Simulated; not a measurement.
The numbers below are computed, except where a source is named.
Shift of the 1s eigenvalue on ionisation to the NIST ground configuration of the next ion, ion minus parent (eV) across the periodic table, ions of charge +2 in their NIST ground configurations, period by period with the f blocks last; some elements are not shown. Level of theory: scalar-relativistic Kohn-Sham, PBE, spin-polarised, spherical densities, finite nucleus; open shells are filled with parallel spins first (spin-orbit coupling, left out, can overturn this in heavy ions); Fermi nuclear charge, rms radius of each element as measured or else 0.836 A^(1/3) + 0.57 fm (a radial shooting solver on a logarithmic mesh with Libxc functionals).

Be -60.28  B -20.04  C -23.64  N -26.73  O -29.18  F -31.44  Ne -33.08
Mg -37.51  Al -14.49  Si -15.78  P -15.61  S -16.83  Cl -18.02  Ar -18.85
K -20.06  Ca -21.24  Sc -16.86  Ti -17.41  V -18.00  Cr -18.61  Mn -19.22  Fe -19.04  Co -19.67  Ni -20.29  Cu -20.90  Zn -21.50  Ga -13.59  Ge -14.41  As -13.46  Se -14.21  Br -14.93  Kr -15.36
Rb -16.11  Sr -16.83  Zr -13.22  Nb -13.77  Mo -14.33  Tc -14.89  Ru -15.04  Rh -15.60  Pd -16.16  Ag -16.71  Cd -17.25  In -11.78  Sn -12.31  Sb -11.33  Te -11.84  I -12.34  Xe -12.62
Cs -13.13  Ba -13.63  Lu -9.45  Hf -12.36  Ta -12.77  W -13.19  Re -13.61  Os -13.69  Ir -14.11  Pt -14.53  Au -14.95  Hg -15.37  Tl -11.64  Pb -12.08  Bi -10.63  Po -11.03  At -11.43  Rn -11.63
Fr -12.02  Ra -12.41  Lr -9.44  Rf -9.77  Db -9.79  Sg -10.01  Bh -10.25  Hs -12.82
La -10.68  Ce -17.15  Pr -17.29  Nd -17.48  Pm -17.67  Sm -17.88  Eu -18.08  Gd -11.42  Tb -17.81  Dy -18.00  Ho -18.18  Er -18.36  Tm -18.53  Yb -18.69
Ac -7.87  Th -9.44  Pa -9.54  U -13.85  Np -14.21  Pu -14.56  Am -14.91  Cm -14.84  Bk -15.15  Cf -15.46  Es -15.77  Fm -16.07  Md -16.37  No -16.65

Cost: 206 timed runs behind this needed 0.02 to 2.7 s of wall time each (median 0.21 s), on one thread (processor not recorded).
